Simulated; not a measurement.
All-electron atom: the protactinium ion Pa43+ in [Kr] 4d10 4f2. Calculated with a radial shooting solver on a logarithmic mesh with Libxc functionals: non-relativistic Kohn-Sham, LDA (Slater exchange, Perdew-Wang correlation), spin-unpolarised, spherical densities, point nucleus; relativity is left out, which matters for an element this heavy.

Normalised radial functions P(r) = r R(r), r in bohr:

```
   r/bohr * 4p (the largest magnitude, 2.04, reaches the edge; | marks zero)
 0.001005                             *
  0.00144                             *
 0.002081                             *
 0.002982                             *
 0.004274                             |*
 0.006127                             | *
 0.008781                             |  *
  0.01259                             |    *
  0.01804                             |       *
  0.02607                             |          *
  0.03736                             |          *
  0.05355                             |      *
  0.07676                        *    |
     0.11             *               |
   0.1577                  *          |
    0.226                             |           *
   0.3266                             |                          *
   0.4681                             |                 *
   0.6709                             |   *
   0.9616                             *
```

4p: eigenvalue -2542.1 eV, 2 radial nodes at r = 0.0673, 0.192 bohr, <r> = 0.343 bohr, 90 % of the charge inside 0.489 bohr.

The calculation behind this took 0.08 s of wall time on one thread (processor not recorded).
